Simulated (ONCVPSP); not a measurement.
**Transferability test, ONCV potential for chlorine**

chlorine (Cl), optimised norm-conserving Vanderbilt (ONCV), made with ONCVPSP 4.0.1 (PBE, non-relativistic). Core [He], reference 2s2 2p6 3s1 3p6. Waves: 2s+3s: rc 0.60 bohr, ncon 3, nbas 6, qcut 20 1/bohr, 2 projectors; 2p+3p: rc 0.75 bohr, ncon 4, nbas 8, qcut 15 1/bohr, 2 projectors; d scattering state at 0.18 Ha: rc 0.75 bohr, ncon 4, nbas 8, qcut 13.5 1/bohr, 3 projectors, debl 0.4 Ha. Local part: polynomial inside 0.50 bohr (lpopt 2, dvloc0 9 Ha). Core correction: polynomial model core, fcfact 0.65.

Energies are relative to the spin-unpolarised reference configuration 2s2 2p6 3s1 3p6; without spin polarisation the order of configurations can differ from experiment.

| valence configuration | charge | ΔE all-electron (eV) | error AE − PS (meV) |
| --- | --- | --- | --- |
| 2s2 2p6 3s2 3p5 | 0 | -11.973 | -0.2 |
| 2s2 2p6 3s2 3p4 | +1 | 1.917 | +1.6 |
| 2s2 2p6 3s2 3p3 | +2 | 27.376 | +7.0 |
| 2s1 2p6 3s2 3p5 | +1 | 255.608 | -367 |

Levels in the configuration 2s2 2p6 3s2 3p5:

| level | all-electron (eV) | pseudo (eV) |
| --- | --- | --- |
| 2s | -250.976 | -250.912 |
| 2p | -191.571 | -191.494 |
| 3s | -20.529 | -20.528 |
| 3p | -8.610 | -8.609 |

Note: ghosts flagged at negative energy: d at -255.6 eV; no localised positive-energy state flagged. A true bound ghost makes a file unfit for plane-wave use.

Cost: the ONCVPSP run behind this took 4.3 s (wall time) on one thread (processor not recorded).
